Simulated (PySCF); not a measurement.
**NQR parameters of In(NHMe2)Cl3, C2H7Cl3InN**

Geometry (Å), atoms numbered from 1 in this order:
```xyz
14

In    0.3099    0.3777   -1.8730
N     0.1612    0.3045    0.4035
C     0.8804   -0.8697    0.9068
C    -1.2494    0.3466    0.8025
H     0.6258    1.1515    0.7356
H     1.9280   -0.8180    0.5800
H     0.4255   -1.7723    0.4738
H     0.8343   -0.9318    2.0063
H    -1.3599    0.3226    1.8989
H    -1.7099    1.2598    0.4011
H    -1.7647   -0.5214    0.3670
Cl    2.6471    0.3480   -2.1318
Cl   -0.8681    2.3722   -2.2571
Cl   -0.8795   -1.6136   -2.2704
```

[PySCF integrals, density fitting: field gradients with picture change; PBE0/pcSseg-1 (x2c-TZVPall-2c with s functions decontracted on In, pcSseg-1 with s functions decontracted on Cl), 2c X2C, spin–orbit coupling included (SNSO), no solvent, finite nuclei, structure from PBE0-D3(BJ)/def2-SVP]

Quadrupole moments (barn): 115In 0.77, 35Cl -0.08165, 14N 0.02044.

(1) Give Vzz, the asymmetry η and eQq/h.

(2) Where would the pure NQR of 35Cl at Cl12/Cl13/Cl14 lie?

(3) What do the heavy atoms' gradients become without picture change?

Results:

(1) 
```
nucleus           atoms  Vzz (au)     η  eQq/h (MHz)
  115In             In1     1.405  0.09        254.1
   35Cl  Cl12/Cl13/Cl14     2.079  0.08        -39.9
    14N              N2    -0.708  0.14        -3.40
```

(2) I = 3/2: ν = ½|eQq/h|(1 + η²/3)^½ = 20 MHz, an estimate for the free molecule; solids mostly lie some per cent lower.

(3) 
```json
{"atoms": "In1", "with picture change": "1.405", "without": "1.563"}
```

Vzz in au. Without picture change the untransformed operator acts on decoupled orbitals, whose amplitude near the nucleus is too large.

Cost: the PySCF run behind this (14 atoms in its input) took 2.8 min on one thread of AMD EPYC 9R45, with a peak memory of 1.9 GiB. The host was shared, so the time is rough.
